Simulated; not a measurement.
Basis sets compared for Na3Cl3⁺. Charge 1, multiplicity 2. Geometry B3LYP-D4/def2-SVP. The program on 4 threads of Intel Xeon on a shared host; times are rough, and most runs start from earlier orbitals.

```xyz
6

Na    1.417    1.579    2.435
Na   -0.568    0.965   -1.740
Na   -0.430   -2.049    0.070
Cl    1.618    0.184    0.168
Cl   -1.235   -1.372   -2.163
Cl   -0.803    0.694    1.230
```

At PBE-D4/def2-SVP, PBE-D4/def2-TZVP the gap within one spin of the charge 1 doublet nearly closes, so an electron or hole may be smeared out by delocalisation error. In the doublet, Cl4 and Cl6 lie 2.69 Å apart (atoms count from 1), so these atoms are partly bonded to each other. Another isomer (doublet) lies 0.33 eV lower at PBE0-D4/def2-TZVP; other spin states weren't run for this one.

| level | functions | energy (Eh) | HOMO (eV) | LUMO (eV) | wall time |
| --- | --- | --- | --- | --- | --- |
| PBE-D4/def2-SVP | 99 | -1865.9976 | -9.35 | -9.33 | 9 s |
| PBE0-D4/def2-SVP | 99 | -1866.1573 | -10.20 | -8.79 | 6.5 s |

Estimate the rows for PBE-D4/def2-TZVP (with forces), PBE0-D4/def2-TZVP.


| level | functions | energy (Eh) | HOMO (eV) | LUMO (eV) | wall time |
| --- | --- | --- | --- | --- | --- |
| PBE-D4/def2-TZVP (with forces) | 207 | -1866.6388 | -9.49 | -9.47 | 16 s |
| PBE0-D4/def2-TZVP | 207 | -1866.7905 | -10.42 | -8.83 | 23 s |
